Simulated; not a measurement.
One group Y is varied and pulled off as a radical: adamantane-like cage (HGe)3(YGe)O6. All species are isolated molecules in the gas phase. Each species was relaxed from one start; no search for lower structures was made at this level. Strings in code marks are SMILES.

Level of theory: CAM-B3LYP-D3(BJ)/def2-SVP // PBE0-D3(BJ)/def2-SVP. All candidates: neutral, multiplicity 1.

The dipole moment is 1.46 D. The HOMO is -9.74 eV. The HOMO–LUMO gap comes out as 10.83 eV.

Name which member has these values.
A) adamantane-like cage (HGe)3(isopropylGe)O6
B) adamantane-like cage (HGe)3(trifluoromethylGe)O6
C) adamantane-like cage (HGe)3(phenylGe)O6
D) adamantane-like cage (HGe)3(2,2,2-trifluoroethylGe)O6

A, adamantane-like cage (HGe)3(isopropylGe)O6. The others give adamantane-like cage (HGe)3(2,2,2-trifluoroethylGe)O6: 1.77 D, -10.36 eV, 11.22 eV; adamantane-like cage (HGe)3(trifluoromethylGe)O6: 2.12 D, -10.55 eV, 11.15 eV; adamantane-like cage (HGe)3(phenylGe)O6: 1.71 D, -8.84 eV, 9.03 eV
